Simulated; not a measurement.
Species: Pa+. Configuration: [Rn] 5f3 7s1 (not the ground configuration).

Calculated with a radial shooting solver on a logarithmic mesh with Libxc functionals: scalar-relativistic Kohn-Sham, r2SCAN, spin-polarised, spherical densities, finite nucleus; open shells are filled with parallel spins first (spin-orbit coupling, left out, can overturn this in heavy ions); meta-GGA in the generalised Kohn-Sham scheme; Fermi nuclear charge, rms radius 5.6995 fm.

Energy parts (Ry):
| part | energy |
|---|---|
| total | -54387.2193 |
| kinetic | 63603.2983 |
| electron-nucleus | -137340.5948 |
| Hartree | 20276.2439 |
| exchange-correlation | -926.1668 |

Orbitals (lengths in bohr, moments of r in powers of bohr; r(90%) holds 90 % of the orbital's charge):
| orbital | occ. | eigenvalue (Ry) | <r^2> | r(90%) |
|---|---|---|---|---|
| 1s up | 1 | -8306.773 | 0.0002702 | 0.0257 |
| 1s down | 1 | -8306.772 | 0.0002702 | 0.0257 |
| 2s up | 1 | -1549.477 | 0.004040 | 0.0910 |
| 2s down | 1 | -1549.477 | 0.004040 | 0.0910 |
| 2p up | 3 | -1292.632 | 0.003592 | 0.0885 |
| 2p down | 3 | -1292.633 | 0.003592 | 0.0885 |
| 3s up | 1 | -390.8719 | 0.02584 | 0.221 |
| 3s down | 1 | -390.8505 | 0.02584 | 0.221 |
| 3p up | 3 | -319.0967 | 0.02761 | 0.231 |
| 3p down | 3 | -319.0747 | 0.02761 | 0.231 |
| 3d up | 5 | -255.4476 | 0.02300 | 0.217 |
| 3d down | 5 | -255.4311 | 0.02300 | 0.217 |
| 4s up | 1 | -99.56700 | 0.1197 | 0.466 |
| 4s down | 1 | -99.55548 | 0.1197 | 0.466 |
| 4p up | 3 | -76.02059 | 0.1392 | 0.506 |
| 4p down | 3 | -76.01230 | 0.1392 | 0.506 |
| 4d up | 5 | -51.78207 | 0.1525 | 0.538 |
| 4d down | 5 | -51.77240 | 0.1525 | 0.538 |
| 4f up | 7 | -26.00285 | 0.1540 | 0.562 |
| 4f down | 7 | -25.98399 | 0.1540 | 0.562 |
| 5s up | 1 | -22.11276 | 0.5241 | 0.967 |
| 5s down | 1 | -22.04854 | 0.5222 | 0.965 |
| 5p up | 3 | -14.92769 | 0.6660 | 1.10 |
| 5p down | 3 | -14.83326 | 0.6627 | 1.09 |
| 5d up | 5 | -7.18109 | 0.9441 | 1.33 |
| 5d down | 5 | -7.05028 | 0.9386 | 1.33 |
| 5f up | 3 | -0.44682 | 3.765 | 2.89 |
| 5f down | 0 | -0.28309 | 3.910 | 2.90 |
| 6s up | 1 | -3.72961 | 2.610 | 2.17 |
| 6s down | 1 | -3.59239 | 2.657 | 2.20 |
| 6p up | 3 | -2.02694 | 4.017 | 2.73 |
| 6p down | 3 | -1.91592 | 4.034 | 2.73 |
| 7s up | 1 | -0.66463 | 17.29 | 5.63 |

The highest occupied level is 5f up at -6.079 eV. The electron density at the nucleus is 6.295e+06 e/bohr^3 (large components only). The spin density at the nucleus is 154.5 e/bohr^3 (1s 0.8, 2s 0.0, 3s -6.6, 4s 8.4, 5s -31.9, 6s 30.2, 7s 153.5). Spin moment in Bohr magnetons: 4. The density falls to 0.001 e/bohr^3 at r = 4.73 bohr. Summed over all electrons, <r^2> = 77.69 bohr^2, which gives a Langevin (diamagnetic) susceptibility term of -61.5 x 10^-6 cm^3/mol.

Time and hardware: the calculation behind this needed 0.49 s of wall time on one thread (processor not recorded).
